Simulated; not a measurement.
Reactions of ClFH3NOSi, SMILES `N[Si](O)(F)Cl`.

Program: an electronic-structure code. Geometries: PBE0-D4/def2-TZVP. ΔE: electronic, gas phase. CCSD(T)/CBS is the MP2 limit (def2-TZVPP, def2-QZVPP) plus CCSD(T) − MP2 in def2-TZVPP, frozen cores. This one scheme is used for every species. DFT in def2-TZVPP. B3LYP here is the variant with VWN-RPA as its local correlation; programs differ in this. def2 core potentials past Kr. For Br, Hf, Se, W outer-core shells are correlated without core-valence functions, which leaves a few kJ/mol of doubt a bond. Scalar relativity is left out up to krypton. One conformer a species, not always the lowest.

| reaction | B3LYP-D4 (kJ/mol) | ωB97M-V (kJ/mol) | ωB97X-V (kJ/mol) | CCSD(T)/CBS(def2) (kJ/mol) |
| --- | --- | --- | --- | --- |
| `N[Si](O)(F)Cl` + `CO[SiH](N)O` → `O[Si](O)(F)Cl` + `CO[SiH](N)N` | 5 | 5 | 5 | 5 |
| `N[Si](O)(F)Cl` + `CN[SiH](N)[SiH3]` → `CN[Si](O)(F)Cl` + `N[SiH](N)[SiH3]` | -1 | 0 | -1 | 0 |
| `N[Si](O)(F)Cl` + `[SiH3][O][Hf]([Cl])([Cl])[Cl]` → `O[Si](F)(Cl)O[SiH3]` + `[NH2][Hf]([Cl])([Cl])[Cl]` | 35 | 37 | 38 | 36 |
| `N[Si](O)(F)Cl` + `[CH3][W](=[O])(=[S])[Cl]` → `N[Si](O)(Cl)Cl` + `[CH3][W](=[O])([F])=[S]` | 53 | 49 | 46 | 62 |
| `N[Si](O)(F)Cl` + `CCC(C)CC` → `CC[Si](N)(O)Cl` + `CCC(C)F` | 158 | 161 | 159 | 172 |
| `N[Si](O)(F)Cl` + `BC(=C)CC` → `CC[Si](N)(O)F` + `BC(=C)Cl` | 120 | 124 | 123 | 126 |
| `N[Si](O)(F)Cl` + `C=CCBr` → `O[Si](F)(Cl)Br` + `C=CCN` | 20 | 16 | 14 | 17 |
| `N[Si](O)(F)Cl` + NH₃ → `N[Si](N)(O)Cl` + H–F | 80 | 80 | 81 | 78 |
| `N[Si](O)(F)Cl` + `N[SiH]1C[SiH2]1` → `N[SiH](F)Cl` + `N[Si]1(O)C[SiH2]1` | 14 | 15 | 15 | 15 |
| `N[Si](O)(F)Cl` + `C=NB[SeH]` → `C=N[Si](O)(F)Cl` + `NB[SeH]` | -3 | -9 | -11 | -10 |

Largest T1 diagnostic: 0.023, for `[CH3][W](=[O])([F])=[S]`.

Wall-clock times of runs on species here (2 to 20 atoms): PBE0-D4/def2-TZVPP single point (31 runs), 0.15 to 18 s each on 2 to 4 threads, plus one NVIDIA H100 GPU for 6 of the runs; PBE0-D4/def2-TZVP vibrational analysis (20 runs), 1.2 s to 3.2 min each on 2 to 4 threads, plus one NVIDIA H100 GPU for 2 of the runs. They ran on various AMD EPYC, Arm Neoverse and Intel Xeon processors (where recorded). Some hosts and some GPUs were shared, so the times are rough. The program was a development build.
